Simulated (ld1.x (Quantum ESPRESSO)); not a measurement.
**Scattering properties, PAW potential for At**

- Element: At
- Generator: ld1.x (Quantum ESPRESSO) 7.5
- Type: PAW
- Functional: BLYP
- Relativity: scalar-relativistic
- Frozen core: [Xe] 4f14
- Valence charge: 17
- Reference configuration: 5d10 6s2 6p3 (charge +2)
- Partial waves: 6s (bound): rcut 1.35, rcutus 1.75 bohr; 6s channel at 0.8 Ry: rcut 1.35, rcutus 1.75 bohr; 6p (bound): rcut 2.35, rcutus 2.60 bohr; 6p channel at 0.65 Ry: rcut 2.35, rcutus 2.60 bohr; 5d (bound): rcut 1.75, rcutus 2.20 bohr; 5d channel at -1.8 Ry: rcut 1.75, rcutus 2.20 bohr
- Local potential: all-electron potential smoothed inside 2.40 bohr (lloc = -1)
- Core correction: Bessel-smoothed model core inside 1.40 bohr
- Augmentation charge: BESSEL, radius 1.45 bohr

The phase is arctan(r·u′/u) with u = r·R(r), unwrapped; energies in Ry, scanned from -6 to 5 Ry. A pole is an energy at which the radial function vanishes at the test radius. The pseudo phase is shifted by a multiple of π to meet the all-electron one at the reference energy, and phase errors are pseudo minus all-electron; the curves can meet again beyond the range given. Levels narrower than the energy grid can be missing from the lists of poles.

Problem. For each channel, where are the poles, and over which energies does the pseudopotential scatter like the atom?

Solution.

```json
{"channel": "s", "radius (bohr)": "2.86", "reference energy (Ry)": "-2.73", "poles, all-electron": "-2.29, 4.48", "poles, pseudo": "-2.29, 4.49", "unbroken range about the reference energy with phases within 0.05 rad": "the whole range", "phase error 1 Ry above the reference energy (rad)": "+0.000"}
{"channel": "p", "radius (bohr)": "2.86", "reference energy (Ry)": "-1.69", "poles, all-electron": "-0.70", "poles, pseudo": "-0.70, 4.66", "unbroken range about the reference energy with phases within 0.05 rad": "below 2.1", "phase error 1 Ry above the reference energy (rad)": "-0.000"}
{"channel": "d", "radius (bohr)": "2.86", "reference energy (Ry)": "-4.29", "poles, all-electron": "-4.27, 1.68", "poles, pseudo": "-4.27, 1.57", "unbroken range about the reference energy with phases within 0.05 rad": "below 3.2", "phase error 1 Ry above the reference energy (rad)": "-0.000"}
```

Note: ghost state, extra bound levels that the all-electron valence spectrum of the same l lacks: s at -106.3 eV. A true bound ghost makes a file unfit for plane-wave use.

Phases in the p channel:

```
E (Ry)  all-electron  pseudo
 -6.00         1.396   1.396
 -5.74         1.390   1.389
 -5.48         1.383   1.382
 -5.22         1.375   1.375
 -4.96         1.366   1.365
 -4.70         1.356   1.355
 -4.44         1.343   1.343
 -4.18         1.329   1.328
 -3.92         1.311   1.310
 -3.66         1.288   1.287
 -3.40         1.258   1.257
 -3.14         1.216   1.215
 -2.88         1.154   1.153
 -2.62         1.049   1.048
 -2.36         0.840   0.839
 -2.10         0.316   0.315
 -1.84        -0.634  -0.634
 -1.58        -1.162  -1.162
 -1.32        -1.374  -1.374
 -1.06        -1.483  -1.483
 -0.80        -1.551  -1.551
 -0.54        -1.600  -1.600
 -0.28        -1.639  -1.639
 -0.02        -1.674  -1.674
  0.24        -1.707  -1.707
  0.50        -1.742  -1.742
  0.76        -1.780  -1.780
  1.02        -1.827  -1.827
  1.28        -1.887  -1.888
  1.54        -1.971  -1.974
  1.80        -2.102  -2.113
  2.06        -2.330  -2.369
  2.32        -2.764  -2.881
  2.58        -3.416  -3.600
  2.84        -3.926  -4.072
  3.10        -4.198  -4.306
  3.36        -4.347  -4.437
  3.62        -4.438  -4.520
  3.88        -4.500  -4.580
  4.14        -4.544  -4.628
  4.40        -4.578  -4.671
  4.66        -4.605  -4.713
  4.92        -4.627  -4.762
```

Cost: the run behind this needed 1.6 s (wall time) on one thread (processor not recorded).
